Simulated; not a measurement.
Calculated with an electronic-structure code (gas phase, PBE0-D4/def2-TZVP geometries, no zero-point term in ΔE). CCSD(T)/CBS adds triple-zeta CCSD(T) − MP2 to the extrapolated MP2 energy (def2 sets, frozen cores). This one scheme is used for every species. Functionals use def2-TZVPP. B3LYP here is the variant with VWN-RPA as its local correlation; programs differ in this. Elements past krypton have def2 core potentials. For W outer-core shells are correlated without core-valence functions, which leaves a few kJ/mol of doubt a bond. Each species was taken in one conformer, which may not be the lowest.

`[CH3][W]([NH2])(=[O])=[S]` + H–F → `[NH2][W](=[O])([F])=[S]` + CH₄  (ligand exchange at a W–C bond)

`[CH3][W]([NH2])(=[O])=[S]`:

```xyz
10

C     0.155    1.455   -0.534
W    -0.459   -0.223    0.589
N     0.558   -1.736   -0.035
O    -0.074    0.168    2.197
S    -2.559   -0.434    0.238
H    -0.379    2.346   -0.195
H     1.228    1.616   -0.397
H    -0.056    1.303   -1.595
H     0.219   -2.397   -0.720
H     1.367   -2.098    0.451
```

H–F:

```xyz
2

F     0.217    0.148   -0.378
H    -0.217   -0.148    0.378
```

`[NH2][W](=[O])([F])=[S]`:

Z-matrix (Å, degrees):
```
W
O 1 1.695
F 1 1.860 2 109.8
N 1 1.920 2 106.8 3 120.2
S 1 2.133 2 110.9 3 -122.2
H 4 1.010 1 122.5 2 -19.1
H 4 1.009 1 124.3 2 146.4
```

CH₄:

Z-matrix (Å, degrees):
```
C
H 1 1.090
H 1 1.090 2 109.5
H 1 1.090 2 109.5 3 -120.0
H 1 1.090 2 109.5 3 120.0
```

CCSD(T)/CBS gives -1.26 eV.

**Question.** Another level gave -1.47 eV. Which?
A. B3LYP-D4/def2-TZVPP
B. MP2/def2-TZVPP
C. r2SCAN0-D4/def2-TZVPP
D. RPA@PBE/def2-TZVPP

**Answer.** A. B3LYP-D4 -1.47, r2SCAN0-D4 -1.43, RPA@PBE/def2-TZVPP -1.31, MP2/def2-TZVPP -1.25 eV.

Largest T1 diagnostic among the species: 0.022, so the coupled-cluster value is less sure than usual.

In def2-TZVPP, CCSD(T) changes the Hartree–Fock value by +0.22 eV (the triples alone add −0.00 eV) and MP2 changes it by +0.24 eV. From r2SCAN to r2SCAN0 (25 % exact exchange), in def2-TZVPP and without D4, ΔE moves by +0.10 eV. The D4 term adds +0.08 eV with B3LYP and +0.05 eV with PBE0; it sums over pairs of atoms, weighted by their polarisabilities, and B3LYP, whose exchange is more repulsive, gets the larger term.

CCSD(T)/CBS has its own doubt, a few kJ/mol and more with outer-core shells, so smaller differences from it don't rank the levels.

Wall times of runs on species here (2 to 10 atoms): PBE0-D4/def2-TZVPP single point (4 runs), 0.15 to 3.4 s each on 2 to 4 threads; B3LYP-D4/def2-TZVPP single point (4 runs), 0.25 to 5.5 s each on 2 to 4 threads; r2SCAN0-D4/def2-TZVPP single point (4 runs), 0.45 to 6.5 s each on 2 to 4 threads; CCSD(T)/def2-TZVPP single point (4 runs), 0.25 s to 4.9 min each on 2 to 4 threads, plus one NVIDIA H100 GPU for one of the runs; PBE0-D4/def2-TZVP relaxation (4 runs), 0.76 to 32 s each on 2 to 4 threads; PBE0-D4/def2-TZVP vibrational analysis (4 runs), 1.2 s to 2.4 min each on 2 to 4 threads. The processor was Arm Neoverse V2 (where recorded). Some hosts and some GPUs were shared, and the program was a development build.
